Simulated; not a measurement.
Computed with an electronic-structure code on PBE0-D4/def2-TZVP structures; ΔE is electronic, products minus reactants. CBS: MP2 limit from def2 TZ/QZ plus the TZ coupled-cluster correction, frozen cores. Functionals use def2-TZVPP. B3LYP here is the variant with VWN-RPA as its local correlation; programs differ in this. Each species was taken in one conformer, which may not be the lowest.

Reaction (formal exchange of groups at the Si–N bond): `N[SiH](Cl)N[SiH3]` + `C=CF` → `C=C(F)[SiH3]` + `N[SiH](N)Cl`

CCSD(T)/CBS gives +0.62 eV.

Problem. Another level gave +0.49 eV. Which?
A. MP2/def2-TZVPP
B. PBE0/def2-TZVPP
C. B3LYP-D4/def2-TZVPP
D. PBE/def2-TZVPP

Solution. D. PBE 0.49, B3LYP-D4 0.61, PBE0 0.55, MP2/def2-TZVPP 0.66 eV.

Largest T1 diagnostic among the species: 0.013.

From PBE to PBE0 (25 % exact exchange), in def2-TZVPP and without D4, ΔE moves by +0.06 eV. The D4 term adds +0.06 eV with B3LYP and +0.03 eV with PBE0; it sums over pairs of atoms, weighted by their polarisabilities, and B3LYP, whose exchange is more repulsive, gets the larger term.

CCSD(T)/CBS has its own doubt, a few kJ/mol and more with outer-core shells, so smaller differences from it don't rank the levels.

Wall times of runs on species here (6 to 12 atoms): PBE0-D4/def2-TZVPP single point (4 runs), 1.1 to 5.5 s each on 2 to 4 threads; PBE0-D4/def2-TZVP vibrational analysis (3 runs), 30 s to 2.4 min each on 2 threads. They ran on AMD EPYC 7R43 or Arm Neoverse V2 (where recorded). Some hosts were shared, and the program was a development build.
